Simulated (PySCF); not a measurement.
## Bonding in `C=C(C)C[SiH2][SiH2][SiH2]Cl`

C₄H₁₃ClSi₃.
Numbering: `[CH2:1]=[C:2]([CH3:3])[CH2:4][SiH2:5][SiH2:6][SiH2:7][Cl:8]` (hydrogens: H9, H10 on C1; H11, H12, H13 on C3; H14, H15 on C4; H16, H17 on Si5; H18, H19 on Si6; H20, H21 on Si7)

Structure used (GFN2-xTB), in Å, numbered top down from 1:
```xyz
21
C4H13ClSi3 angstrom
C     -0.9953   -0.3923    1.6676
C     -1.4793   -0.5749    0.4474
C     -2.7985   -0.0096    0.0205
C     -0.7278   -1.3175   -0.6059
Si     0.2124   -0.1209   -1.7701
Si     1.4559    1.3601   -0.4934
Si     3.0580    0.3626    0.8588
Cl     4.2330    1.7558    1.7486
H     -0.0485   -0.8073    1.9704
H     -1.5322    0.1629    2.4177
H     -3.2589    0.5617    0.8220
H     -3.4766   -0.8122   -0.2687
H     -2.6673    0.6387   -0.8450
H     -0.0031   -1.9886   -0.1434
H     -1.4150   -1.9308   -1.1889
H     -0.7765    0.5206   -2.6501
H      1.0158   -0.9670   -2.6653
H      2.1210    2.3101   -1.4034
H      0.5709    2.2230    0.3058
H      3.9727   -0.5104    0.1176
H      2.5304   -0.4470    1.9581
```

Bond orders from the PBE0/pcSseg-1 density (PySCF). The structure is a single GFN2-xTB conformer in the gas phase; no vibrational or solvent corrections.

(1) Where do the orders between heavy atoms depart from those drawn in the SMILES?

(2) Set the Mayer orders of the bonds beside their lengths.

Answers

(1) The largest departure is 0.120, at Si5–Si6 (drawn single, 0.880).

(2) 
| bond | drawn as | length (Å) | Mayer order |
| --- | --- | --- | --- |
| C1–C2 | double | 1.325 | 1.954 |
| C2–C3 | single | 1.497 | 1.046 |
| C2–C4 | single | 1.492 | 1.030 |
| C4–Si5 | single | 1.916 | 0.885 |
| Si5–Si6 | single | 2.317 | 0.880 |
| Si6–Si7 | single | 2.322 | 0.884 |
| Si7–Cl8 | single | 2.028 | 0.946 |
| C1–H9 | single | 1.077 | 0.941 |
| C1–H10 | single | 1.077 | 0.944 |
| C3–H11 | single | 1.087 | 0.961 |
| C3–H12 | single | 1.090 | 0.947 |
| C3–H13 | single | 1.089 | 0.946 |
| C4–H14 | single | 1.091 | 0.942 |
| C4–H15 | single | 1.090 | 0.938 |
| Si5–H16 | single | 1.471 | 0.943 |
| Si5–H17 | single | 1.471 | 0.938 |
| Si6–H18 | single | 1.474 | 0.928 |
| Si6–H19 | single | 1.472 | 0.926 |
| Si7–H20 | single | 1.466 | 0.915 |
| Si7–H21 | single | 1.464 | 0.916 |

Bonds between the same two heavy elements. C–C: lowest C2–C4 (1.030, 1.492 Å), highest C1–C2 (1.954, 1.325 Å). Si–Si: all 2 within 0.02 of one another (0.880 to 0.884).

Problem. Sum the orders of all bonds at each heavy atom with more than one neighbour and set the sums beside the valence in the SMILES.

Solution. C1 3.839 (drawn 4), C2 4.030 (drawn 4), C3 3.900 (drawn 4), C4 3.795 (drawn 4), Si5 3.646 (drawn 4), Si6 3.618 (drawn 4), Si7 3.661 (drawn 4). Orders between atoms that aren't bonded are not in these sums.

Mayer orders depend on the basis set.

The PBE0/pcSseg-1 NMR shielding run behind this (21 atoms in its input) took 1.9 min of wall time on one thread of Arm Neoverse N1, with a peak memory of 1 GiB. The host was shared with other jobs.
